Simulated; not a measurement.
**Which is lower?**

Two relaxed structures of CH$_{4}$AlNS, closed shell (PBE0-D4/def2-TZVP; forces vanish, vibrations not checked).

A:

```tsv
atom	x (Å)	y (Å)	z (Å)
S1	-0.8903	1.9357	-0.6972
Al2	1.1589	-0.5897	0.9286
C3	-0.0959	0.5712	-0.0711
N4	-0.3304	-0.6845	-0.2740
H5	-1.8304	1.3277	-1.4623
H6	2.5771	-0.8596	0.2790
H7	0.8268	-0.8832	2.4483
H8	-1.0745	-1.0285	-0.8782
```

B:

| atom | x (Å) | y (Å) | z (Å) |
| --- | --- | --- | --- |
| S1 | -1.1648 | 1.6669 | -0.1226 |
| Al2 | -0.3342 | -1.5903 | -0.2069 |
| C3 | 0.8070 | -0.2187 | 0.5086 |
| N4 | -0.4852 | 0.1426 | -0.1732 |
| H5 | -0.4376 | 2.2816 | -1.0847 |
| H6 | 1.6997 | 0.1486 | -0.0029 |
| H7 | 0.8420 | 0.0201 | 1.5749 |
| H8 | -1.0318 | -2.9475 | -0.5830 |

Basis: def2-TZVPP; cores frozen in the correlated methods. B3LYP uses VWN-RPA correlation.

Which structure is lower at CCSD(T), and by how much? (Judge from chemistry; the value comes from the calculation.)

Computed: A, by 1.288 eV (electronic energy, against the other). By their contacts, A is CH₄AlNS ([SH][C]1[NH][AlH2]1) and B is CH₄AlNS ([SH][N]1[CH2][AlH]1).

All methods give the same order:

| method | E(B) − E(A) (eV) |
| --- | --- |
| PBE-D4 | 1.184 |
| r2SCAN-D4 | 1.289 |
| PBE0-D4 | 1.204 |
| B3LYP-D4 | 1.270 |
| wB97M-V | 1.252 |
| HF | 1.535 |
| MP2 | 1.197 |
| CCSD | 1.289 |
| CCSD(T) | 1.288 |

The T1 diagnostic stays at or below 0.016.

Labels in which every atom is bracketed show which atoms are joined, not bond orders.

For scale, one of the runs: CCSD(T)/def2-TZVPP, 202 basis functions, launched by `dft run in.yaml --threads 2 --pin off --events-out ev --progress --plain --max-ram 4352MiB`. Time: 43 s of wall clock on 2 CPU threads of an AMD EPYC 7B13; the host was shared. Peak host memory: 2.4 GiB.
